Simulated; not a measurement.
Program: an electronic-structure code. Geometries: PBE0-D4/def2-TZVP. ΔE: electronic, gas phase. CBS: MP2 limit from def2 TZ/QZ plus the TZ coupled-cluster correction, frozen cores. This one scheme is used for every species. Functionals use def2-TZVPP. B3LYP here is the variant with VWN-RPA as its local correlation; programs differ in this. Each species was taken in one conformer, which may not be the lowest. Close contacts that the SMILES don't draw, and that count in the energies: Al···F 2.08 Å in `C=C(F)[SiH2][O][AlH2]`.

`C=C(C)F` + `[AlH2][O][SiH3]` → `C=C(F)[SiH2][O][AlH2]` + CH₄  (formal exchange of groups at a C–C bond)

| level | ΔE (eV) |
| --- | --- |
| r2SCAN-D4 | -0.49 |
| r2SCAN | -0.48 |
| B3LYP | -0.33 |
| HF/def2-TZVPP | -0.20 |
| HF/def2-QZVPP | -0.21 |
| SCS-MP2/def2-QZVPP | -0.42 |
| HF/CBS(def2) | -0.21 |
| CCSD/CBS(def2) | -0.44 |

What does CCSD(T)/CBS give? (Best estimate.)

Computed: -0.48 eV. The listed levels differ from it by -0.01, 0.00, 0.15, 0.28, 0.27, 0.06, 0.27, 0.04 eV.

Largest T1 diagnostic among the species: 0.013.

The D4 term adds −0.10 eV with B3LYP and −0.06 eV with PBE0; it sums over pairs of atoms, weighted by their polarisabilities, and B3LYP, whose exchange is more repulsive, gets the larger term. In def2-TZVPP, CCSD(T) changes the Hartree–Fock value by −0.25 eV (the triples alone add −0.05 eV) and MP2 changes it by −0.23 eV.

CCSD(T)/CBS has its own doubt, a few kJ/mol and more with outer-core shells, so smaller differences from it don't rank the levels.

Wall-clock times of runs on species here (5 to 12 atoms): PBE0-D4/def2-TZVPP single point (4 runs), 0.25 to 4.7 s each on 2 to 4 threads; CCSD(T)/def2-QZVPP single point, 4.8 s on 2 threads; MP2/def2-QZVPP single point (3 runs), 4.2 to 45 s each on 4 threads; PBE0-D4/def2-TZVP vibrational analysis (3 runs), 1.7 to 53 s each on 2 to 4 threads. They ran on Arm Neoverse V1 or Intel Xeon 6975P-C (where recorded). Some hosts were shared, so the times are rough. The program was a development build.
